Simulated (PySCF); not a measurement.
Isomers of C4H13GeN and their computed core-level spectra.

The calculation used delta-SCF UKS SCAN, pcX-2 on the ionised atom, pcseg-1 elsewhere, spin-free X2C (PySCF 2.14.0). Geometries: PBE0-D3(BJ)/def2-SVP; isolated species, one conformer each.

Line lists (1s up to Mg, 2p3/2 beyond, nothing for Ge; areas count atoms within a level, one atom standing for each set equivalent by bonding):
1. C 1s: 290.38 (area 3), 291.35 (area 1) eV; N 1s: 403.86 eV
2. C 1s: 290.36 (area 2), 291.23 (area 2) eV; N 1s: 403.77 eV
3. C 1s: 290.19 (area 1), 290.27 (area 2), 291.22 (area 1) eV; N 1s: 403.76 eV
4. C 1s: 289.82 (area 3), 291.16 (area 1) eV; N 1s: 403.65 eV

Structures:
A. GeMe3(NHMe) (`[NH]([Ge]([CH3])([CH3])[CH3])C`)
B. GeH2Me(NHiPr) (`[CH3][GeH2][NH]C(C)C`)
C. GeH3(NEt2) (`[N](CC)(CC)[GeH3]`)
D. GeH3(NHtBu) (`[NH](C(C)(C)C)[GeH3]`)

Question: Match each list to its structure.

Answer: 
- 1 = D: another candidate has the same counts of sites, so positions decide. C 1s: 290.38 carbon bonded to C and 3 H (×3), 291.35 carbon bonded to 3 C and N; N 1s: 403.86 nitrogen bonded to C, Ge and H.
- 2 = C: no other candidate has these counts of sites. C 1s: 290.36 carbon bonded to C and 3 H (×2), 291.23 carbon bonded to C, N and 2 H (×2); N 1s: 403.77 nitrogen bonded to 2 C and Ge.
- 3 = B: no other candidate has these counts of sites. C 1s: 290.19 carbon bonded to Ge and 3 H, 290.27 carbon bonded to C and 3 H (×2), 291.22 carbon bonded to 2 C, N and H; N 1s: 403.76 nitrogen bonded to C, Ge and H.
- 4 = A: another candidate has the same counts of sites, so positions decide. C 1s: 289.82 carbon bonded to Ge and 3 H (×3), 291.16 carbon bonded to N and 3 H; N 1s: 403.65 nitrogen bonded to C, Ge and H.

Run times: 4 timed runs behind this (inputs of 19 atoms) needed 37 s to 2.5 min of wall time each, on one thread of Arm Neoverse V1 or Intel Xeon at 2.5 GHz. The hosts were shared, so the times are rough.
